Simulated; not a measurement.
Reactions of `FCCOC(F)F`.

Calculated with an electronic-structure code (gas phase, PBE0-D4/def2-TZVP geometries, no zero-point term in ΔE). CCSD(T)/CBS is the MP2 limit (def2-TZVPP, def2-QZVPP) plus CCSD(T) − MP2 in def2-TZVPP, frozen cores. This one scheme is used for every species, atoms too. For atomizations the MP2-based limit and the directly extrapolated one differ by several kJ/mol either way, and by 10 to 25 for some Ge, Se and Sn compounds, so smaller differences from it don't rank the levels. Functionals use def2-TZVPP. B3LYP here is the variant with VWN-RPA as its local correlation; programs differ in this. No spin–orbit coupling; open shells (•) take unrestricted orbitals. Spin–orbit coupling would lower the free atoms: a little for C, F, O. Bonds to Br are less sure, by a few kJ/mol each and by 10 to 20 or more in all where they break to atoms, as the def2 sets lack core-valence functions. Scalar relativity is left out up to krypton. One conformer a species, not always the lowest.

| reaction | r2SCAN-D4 (eV) | MP2/CBS(def2) (eV) | B2PLYP (eV) | B3LYP-D4 (eV) | CCSD(T)/CBS(def2) (eV) |
| --- | --- | --- | --- | --- | --- |
| `FCCOC(F)F` + HBr → `FCBr` + `COC(F)F` | 0.26 | 0.26 | 0.24 | 0.25 | 0.29 |
| `FCCOC(F)F` → `COC(F)(F)CF` | -0.12 | -0.11 | -0.09 | -0.08 | -0.12 |
| `FCCOC(F)F` → `FCOCC(F)F` | 0.15 | 0.12 | 0.12 | 0.12 | 0.11 |
| `FCCOC(F)F` + CH₄ → `CC(F)OCCF` + H–F | 0.07 | -0.22 | -0.01 | 0.01 | -0.16 |
| `FCCOC(F)F` → `CC(F)OC(F)F` | -0.55 | -0.54 | -0.52 | -0.49 | -0.53 |
| `FCCOC(F)F` + H₂ → `CCOC(F)F` + H–F | -1.05 | -1.27 | -1.13 | -1.06 | -1.20 |
| `FCCOC(F)F` → 3 C• + 3 F• + 5 H• + O• | 49.52 | 50.74 | 48.74 | 49.11 | 49.27 |
| `FCCOC(F)F` → `CCOC(F)(F)F` | -0.77 | -0.73 | -0.69 | -0.64 | -0.71 |
| `FCCOC(F)F` + H₂ → `COC(F)F` + `CF` | -0.42 | -0.45 | -0.53 | -0.48 | -0.47 |
| `FCCOC(F)F` + H₂ → `CCF` + `OC(F)F` | -1.13 | -1.20 | -1.22 | -1.14 | -1.18 |

Largest T1 diagnostic: 0.012, for `FCOCC(F)F`.

Wall-clock times of runs on species here (2 to 15 atoms): PBE0-D4/def2-TZVPP single point (16 runs), 0.05 to 4.6 s each on 2 to 4 threads, plus one NVIDIA H100 GPU for 3 of the runs; PBE0-D4/def2-TZVP vibrational analysis (14 runs), 0.15 s to 4.5 min each on 2 to 4 threads, plus one NVIDIA H100 GPU for 2 of the runs. They ran on various AMD EPYC, Arm Neoverse and Intel Xeon processors (where recorded). Some hosts and some GPUs were shared, and the program was a development build.
